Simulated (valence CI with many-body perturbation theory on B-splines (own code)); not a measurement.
E1 line list for Cm64+

Method: configuration interaction combined with many-body perturbation theory (CI+MBPT): four valence electrons over a frozen Dirac-Fock core [Ar] 3d10, a basis of 11 s, 11 p, 10 d, 8 f, 5 g, 2 h functions for each j, with the one-electron correlation potential Σ1, the two-electron term Σ2, the three-electron term Σ3, Breit, model QED; selected CI, second order for the rest, scaled by the run's own slope (own B-spline code, finite nucleus).

The last digits are not significant, and no measured levels were compared; by estimate large intervals hold to a few tenths of a per cent, small ones and those within an open d or f shell to about a per cent. Among the levels kept, up to 560 cm⁻¹ of a level comes from second order outside the variational space, and about a tenth of that is noise between levels of different J, which matters for small intervals.

Lines 51 to 100 of 578 in falling wavelength, among levels below 13088 × 10³ cm⁻¹, chosen from the strongest by gf and those to the six lowest levels. Wavelengths and rates use the calculated energies. Electric multipoles are in the length gauge, E1 and E2 with the static RPA response of the core. Weak lines are less certain than strong ones. Lines between different terms over intervals too small for the method are left out, as are lines whose strength nearly cancels. The highest levels of a list are the least certain.

Levels are named by their leading jj configuration (3d3/2^4 stands for four electrons in 3d with j = 3/2), which in mixed levels can hold well under half, so a name can repeat and another be missing. Letters in brackets count levels of one name in rising energy.

```csv
λ vac (nm),Upper,Lower,A (s⁻¹),log gf,Branch %
7.379,(4s 4p1/2 4p3/2 4f7/2) J=4 [c],(4s^2 4p3/2 4f7/2) J=4,2.76e+10,-0.69,0.7
7.342,(4s 4p1/2 4p3/2 4d5/2) J=3 [d],(4s^2 4p3/2 4d5/2) J=3,4.17e+10,-0.63,0.8
7.328,(4s 4p1/2 4p3/2 4f7/2) J=3 [c],(4s^2 4p3/2 4f7/2) J=4,5.28e+10,-0.53,1.0
7.317,(4p1/2^2 4d3/2^2) J=2,(4s 4p1/2 4d3/2^2) J=3,9.29e+10,-0.43,26.0
7.294,(4s 4p1/2 4p3/2 4f7/2) J=4 [c],(4s^2 4p3/2 4f7/2) J=3,2.37e+10,-0.77,0.6
7.265,(4s 4p1/2 4p3/2 4d5/2) J=4 [b],(4s^2 4p3/2 4d5/2) J=4,2.34e+10,-0.78,1.8
7.262,(4s 4p1/2 4p3/2 4f7/2) J=5 [c],(4s^2 4p3/2 4f7/2) J=5,4.33e+10,-0.42,1.1
7.242,(4p1/2^2 4p3/2 4d5/2) J=2,(4s 4p1/2 4p3/2 4d5/2) J=3 [b],4.01e+10,-0.80,0.7
7.226,(4s 4p1/2 4p3/2 4d5/2) J=2 [d],(4s^2 4p3/2 4d5/2) J=3,5.56e+10,-0.66,0.8
7.199,(4s 4p1/2 4p3/2 4f7/2) J=4 [d],(4s^2 4p3/2 4f7/2) J=5,5.56e+10,-0.41,0.9
7.198,(4p1/2^2 4p3/2 4d5/2) J=3,(4s 4p1/2 4p3/2 4d5/2) J=4 [c],4.98e+10,-0.57,1.3
7.161,(4s 4p1/2 4p3/2 4f5/2) J=3 [d],(4s^2 4p3/2 4f5/2) J=4,4.80e+10,-0.59,0.7
7.121,(4s 4p1/2^2 4p3/2) J=1,(4s^2 4p1/2 4p3/2) J=2,8.93e+10,-0.69,2.6
7.044,(4p1/2 4p3/2^3) J=1,(4s 4p3/2^3) J=2,8.51e+10,-0.72,0.7
7.025,(4s 4p1/2 4p3/2^2) J=2 [b],(4s^2 4p3/2^2) J=2,4.82e+10,-0.75,0.8
7.007,(4p1/2 4p3/2^3) J=2,(4s 4p3/2^3) J=2,4.84e+10,-0.75,0.5
6.996,(4s 4p1/2 4p3/2 4d5/2) J=3 [c],(4s^2 4p3/2 4d5/2) J=4,5.58e+10,-0.54,0.9
6.913,(4p1/2^2 4p3/2^2) J=2,(4s 4p1/2 4p3/2^2) J=3,1.09e+11,-0.41,2.2
6.899,(4s 4p1/2 4p3/2 4d5/2) J=4 [c],(4s^2 4p3/2 4d5/2) J=4,2.53e+10,-0.79,0.6
6.886,(4p1/2^2 4p3/2 4d5/2) J=4,(4s 4p1/2 4p3/2 4d5/2) J=5,1.08e+11,-0.16,3.9
6.882,(4s 4p1/2^2 4p3/2) J=1,(4s^2 4p1/2 4p3/2) J=1,2.60e+10,-1.26,0.7
6.868,(4s 4p1/2 4p3/2 4d3/2) J=2 [d],(4s^2 4p3/2 4d3/2) J=3,6.44e+10,-0.64,0.4
6.838,(4p1/2^2 4p3/2 4d5/2) J=3,(4s 4p1/2 4p3/2 4d5/2) J=4 [b],5.04e+10,-0.61,1.3
6.798,(4p1/2^2 4p3/2 4d3/2) J=3,(4s 4p1/2 4p3/2 4d3/2) J=4,1.23e+11,-0.22,2.9
6.777,(4p1/2^2 4d3/2^2) J=2,(4s 4p1/2 4d3/2^2) J=2 [a],4.09e+10,-0.85,11.4
6.723,(4p1/2^2 4p3/2 4d3/2) J=2,(4s 4p1/2 4p3/2 4d3/2) J=3 [a],8.21e+10,-0.56,3.5
6.354,(4p1/2^2 4p3/2 4d5/2) J=4,(4s 4p1/2 4p3/2 4d5/2) J=4 [a],4.27e+10,-0.63,1.5
5.795,(4s 4p1/2^2 4d3/2) J=1,(4s 4p1/2^2 4p3/2) J=1,5.01e+10,-1.12,37.3
5.635,(4s 4p1/2^2 4d3/2) J=2,(4s 4p1/2^2 4p3/2) J=1,8.53e+09,-1.69,6.6
5.466,(4s^2 4p1/2 4d3/2) J=2,(4s^2 4p1/2 4p3/2) J=2,4.29e+10,-1.02,93.5
5.438,(4s 4p1/2 4d3/2 4d5/2) J=4 [b],(4s 4p1/2 4p3/2 4d5/2) J=4 [b],4.42e+10,-0.75,3.8
5.358,(4s^2 4p3/2^2) J=0,(4s 4p1/2^2 4p3/2) J=1,7.70e+08,-3.48,52.0
5.325,(4s^2 4p1/2 4d3/2) J=2,(4s^2 4p1/2 4p3/2) J=1,2.96e+09,-2.20,6.5
5.283,(4s 4p1/2^2 4d3/2) J=1,(4s 4p1/2^2 4p3/2) J=2,1.49e+10,-1.73,11.1
5.194,(4s^2 4p3/2^2) J=2,(4s 4p1/2^2 4p3/2) J=2,1.99e+09,-2.39,27.7
5.151,(4s 4p1/2^2 4d3/2) J=2,(4s 4p1/2^2 4p3/2) J=2,5.54e+10,-0.96,42.9
5.117,(4s 4p1/2 4d3/2 4d5/2) J=5,(4s 4p1/2 4p3/2 4d5/2) J=5,6.27e+10,-0.57,22.4
4.944,(4s 4p1/2^2 4d5/2) J=3,(4s^2 4p1/2 4d3/2) J=2,1.48e+08,-3.42,0.0
4.751,(4s^2 4p1/2 4d3/2) J=1,(4s^2 4p1/2 4p3/2) J=1,3.26e+10,-1.48,0.3
4.723,(4s 4p1/2^2 4d5/2) J=2,(4s^2 4p1/2 4d3/2) J=2,1.88e+09,-2.50,0.2
4.665,(4s 4p1/2 4p3/2 4f7/2) J=3 [c],(4s 4p1/2 4p3/2 4d5/2) J=2 [d],8.49e+10,-0.71,1.7
4.658,(4s^2 4p3/2 4f7/2) J=3,(4s^2 4p3/2 4d5/2) J=3,6.95e+10,-0.80,12.9
4.638,(4s 4p1/2 4p3/2 4f7/2) J=4 [c],(4s 4p1/2 4p3/2 4d5/2) J=3 [d],9.05e+10,-0.58,2.3
4.624,(4s^2 4p3/2 4f7/2) J=4,(4s^2 4p3/2 4d5/2) J=3,8.45e+10,-0.61,5.5
4.621,(4s 4p1/2 4p3/2 4f7/2) J=1,(4s 4p1/2 4p3/2 4d5/2) J=0,1.47e+11,-0.85,17.0
4.556,(4s^2 4p3/2 4f7/2) J=2,(4s^2 4p3/2 4d5/2) J=1,2.34e+11,-0.44,34.3
4.527,(4s 4p1/2 4p3/2 4f7/2) J=2 [b],(4s 4p1/2 4p3/2 4d5/2) J=1 [b],1.63e+11,-0.60,13.2
4.512,(4s 4p1/2 4p3/2 4f7/2) J=5 [b],(4s 4p1/2 4p3/2 4d5/2) J=4 [b],1.09e+11,-0.44,16.7
4.511,(4s 4p1/2 4p3/2 4f7/2) J=2 [c],(4s 4p1/2 4p3/2 4d5/2) J=1 [c],1.51e+11,-0.64,3.6
4.507,(4s 4p1/2^2 4f7/2) J=3,(4s 4p1/2^2 4d5/2) J=2,3.97e+11,-0.07,76.0
```

Task: How does gf follow from A for the line at 4.723 nm?

Result: gf = 1.4992 × (2J+1)_upper × A / σ², with σ = 2117477 cm⁻¹ and 2J+1 = 5: gf = 0.00314.

Timing: the run behind this took 86 s of wall time on one thread of AMD EPYC 9R45 (Zen 5). The host was shared with other jobs, which can slow a run.
